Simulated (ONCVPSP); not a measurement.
**Np: ONCV pseudisation with PBE, scalar-relativistic reference atom.**

* Element: Np
* Generator: ONCVPSP 4.0.1
* Type: optimised norm-conserving Vanderbilt (ONCV)
* Functional: PBE
* Relativity: scalar-relativistic
* Frozen core: [Xe] 4f14 5d10
* Valence charge: 15
* Reference configuration: 5f4 6s2 6p6 6d1 7s1.5 (charge +0.5)
* Partial waves: 6s+7s: rc 1.85 bohr, ncon 3, nbas 6, qcut 8 1/bohr, 2 projectors; 6p: rc 1.90 bohr, ncon 4, nbas 8, qcut 4.9 1/bohr, 2 projectors, debl 1.4 Ha; 6d: rc 4.00 bohr, ncon 3, nbas 8, qcut 3.1 1/bohr, 2 projectors, debl 0.5 Ha; 5f: rc 1.20 bohr, ncon 4, nbas 8, qcut 8.6 1/bohr, 2 projectors, debl 3.2 Ha
* Local potential: polynomial inside 1.15 bohr (lpopt 4, dvloc0 4 Ha)
* Core correction: polynomial model core, fcfact 0.2

All-electron outer shells of the reference configuration (PBE, scalar-relativistic, ld1.x):

| shell | level (eV) | outermost node (bohr) | outermost maximum (bohr) |
| --- | --- | --- | --- |
| 5d | -107.60 | 0.42 | 0.78 |
| 6s | -52.91 | 0.76 | 1.32 |
| 6p | -26.95 | 0.87 | 1.58 |
| 5f | -7.21 | 0.43 | 1.02 |
| 7s | -6.79 | 1.71 | 3.34 |
| 6d | -4.97 | 1.05 | 2.32 |

Q: Is a potential produced?

A: No. ONCVPSP 4.0.1 stopped with "ERROR pspot: first pseudo wave function has node, program will stop": the optimised pseudo-wave of the first projector has a node, so the radial equation cannot be inverted for a potential. It happened in the s channel.

Run time: the ONCVPSP run behind this lasted 0.28 s of wall time on one thread (processor not recorded).
